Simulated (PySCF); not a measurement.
## Radial density of Rf⁸²⁺ (rutherfordium, charge +82)

UHF, [Ar] 3d4, high-spin 5D determinant. All numbers are calculated (PySCF 2.14, the non-relativistic Hamiltonian (point nucleus), in an even-tempered Gaussian basis (16 s from 31 bohr⁻², ratio 2.5; 10 p from 40 bohr⁻², ratio 2.5; 7 d from 40 bohr⁻², ratio 2.5; 4 f from 140 bohr⁻², ratio 2.7; 3 g from 220 bohr⁻², ratio 2.7)).

```tsv
r (bohr)	4πr²ρ (e/bohr)	4πr²(ρα − ρβ)
0.000238	0.5520	0.0000
0.000401	1.510	0.0000
0.000675	4.035	-0.0001
0.00113	10.38	-0.0002
0.00191	24.99	-0.0004
0.00321	53.99	-0.0008
0.00540	97.36	-0.0012
0.00908	132.1	0.0048
0.0153	128.1	0.1049
0.0257	138.4	1.2347
0.0432	178.1	8.9772
0.0727	111.1	31.2565
0.122	112.5	32.7327
0.206	24.95	4.5885
0.346	0.2506	0.0403
```

A non-relativistic calculation at this Z misses sizeable relativistic shifts. Spin-orbit coupling is strong in this species (close to jj coupling), so the high-spin LS determinant is a model state, not a physical level.
